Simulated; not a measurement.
The scandium ion Sc6+, configuration [Ne] 3s2 3p3 (the NIST ground configuration).

Method: scalar-relativistic Kohn-Sham, SCAN, spin-unpolarised, spherical densities, finite nucleus; meta-GGA in the generalised Kohn-Sham scheme; Fermi nuclear charge, rms radius 3.5459 fm; computed with a radial shooting solver on a logarithmic mesh with Libxc functionals.

Energy parts (hartree):
| part | energy |
|---|---|
| total | -752.36074 |
| kinetic | 758.34170 |
| electron-nucleus | -1729.14719 |
| Hartree | 254.49053 |
| exchange-correlation | -36.04578 |

Orbitals (lengths in bohr, moments of r in powers of bohr):
1s: occ. 2; eigenvalue (hartree) -166.4154; <r> 0.07305; <1/r> 20.77
2s: occ. 2; eigenvalue (hartree) -21.65295; <r> 0.3412; <1/r> 4.329
2p: occ. 6; eigenvalue (hartree) -18.42044; <r> 0.3057; <1/r> 4.219
3s: occ. 2; eigenvalue (hartree) -5.45793; <r> 0.9895; <1/r> 1.419
3p: occ. 3; eigenvalue (hartree) -4.56920; <r> 1.023; <1/r> 1.331

The highest occupied level is 3p at -124.33 eV. For comparison, the ionisation energy in NIST's Atomic Spectra Database is 138.0 eV (semi-empirical). In exact Kohn-Sham theory the highest level is minus the ionisation energy, but local and semilocal functionals leave it too shallow, through self-interaction and a potential that decays too fast; potentials with the right tail come closer. The density falls to 0.001 e/bohr^3 at r = 2.33 bohr. The electron density at the nucleus is 7304 e/bohr^3 (large components only). Summed over all electrons, <r^2> = 6.830 bohr^2, which gives a Langevin (diamagnetic) susceptibility term of -5.41 x 10^-6 cm^3/mol.

Run on one thread of a shared host, so times are rough (Arm Neoverse V2): 0.08 s of CPU time, 0.08 s wall, 18 iterations on 2189 mesh points.

Beside tabulated values, note that spin-unpolarised runs miss the spin-polarisation part of the exchange energy of open shells.

Empty levels of this run are not shown, since the potential may be unsettled where no density lies.
